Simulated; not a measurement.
Input (SVWN5/def2-TZVPD):

Input:
```yaml
crystal:
  periodic: [false, false, false]
  atoms:
    - {symbol: Sr, position_ang: [-0.00000000, -0.00000000, -0.33687817]}
    - {symbol: O, position_ang: [0.00000000, 0.00000000, 1.60017132]}
basis:
  gaussian:
    orbitals: def2-TZVPD
hamiltonian:
  xc: {name: SVWN5}
magnetization: {spin_polarized: true, initial_magnetization: 2}
```

Output:

```
Functional definition: SVWN5
integrals: 0.01 GiB planned
497 factors; their error is unknown
mean field: 0.17 GiB planned
mean field evaluation 1: about -2858.7186 eV, gradient 3.7e1 eV
mean field evaluation 2: about -2714.2968 eV, gradient 1.4e2 eV
mean field evaluation 4: about -2863.7526 eV, gradient 5.4e0 eV
mean field evaluation 8: about -2863.9115 eV, gradient 1.1e-1 eV
mean field evaluation 16: about -2863.9115 eV, gradient 6.7e-5 eV
mean field evaluation 32: about -2863.5346 eV, gradient 4.6e-3 eV
mean field -2863.91150001 eV, -105.2468063964 hartree, gradient 8.3e-6 eV, S^2 2.002930; 4 other end points of the search recorded, 0 dependent functions left out
reference -2863.91153318 eV, -105.2468076153 hartree; 10, 8 occupied and 63, 65 virtual orbitals, 497 factors
Total energy: -2863.91153318 eV, -105.2468076153 hartree
```

This state (charge 0, triplet) is run at the relaxed geometry of the species with charge 0 and multiplicity 1, and is a spin state other than that species' own.
